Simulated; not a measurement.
Values are calculated unless marked as measured or tabulated.
Ne4+, 6 electrons, occupied as [He] 2s1.75 2p2 3d0.25 (fractional occupations, a model configuration).

Code: a radial shooting solver on a logarithmic mesh with Libxc functionals. Model: scalar-relativistic Kohn-Sham, PW91, spin-polarised, spherical densities, finite nucleus; open shells are filled with parallel spins first; Fermi nuclear charge, rms radius 3.0055 fm.

Energy parts (eV):
| part | energy |
|---|---|
| total | -3263.782 |
| kinetic | 3267.054 |
| electron-nucleus | -7217.307 |
| Hartree | 946.404 |
| exchange-correlation | -259.932 |

Orbitals (lengths in bohr, moments of r in powers of bohr):
\begin{tabular}{lrrr}
orbital & occ. & eigenvalue (eV) & <r^2> \\ \hline
1s up & 1 & -959.7388 & 0.03354 \\
1s down & 1 & -956.4330 & 0.03332 \\
2s up & 1 & -137.4319 & 0.6690 \\
2s down & 0.75 & -129.3148 & 0.6959 \\
2p up & 2 & -116.1811 & 0.5886 \\
2p down & 0 & -107.6513 & 0.6224 \\
3s up & 0 & -43.8612 & 4.809 \\
3p up & 0 & -38.4054 & 5.183 \\
3d up & 0.25 & -32.1506 & 4.791 \\
\end{tabular}

The highest occupied level is 3d up at -32.151 eV. The configuration is held as typed, so some empty levels lie below it. The spin density at the nucleus is 5.806 e/bohr^3 (1s -1.198, 2s 7.004). Summed over all electrons, <r^2> = 3.633 bohr^2, which gives a Langevin (diamagnetic) susceptibility term of -2.88 x 10^-6 cm^3/mol. Spin moment in Bohr magnetons: 2.5. The electron density at the nucleus is 658.2 e/bohr^3 (large components only). The density falls to 0.001 e/bohr^3 at r = 2.56 bohr.

Run time: the calculation behind this needed 0.21 s on one thread (processor not recorded).
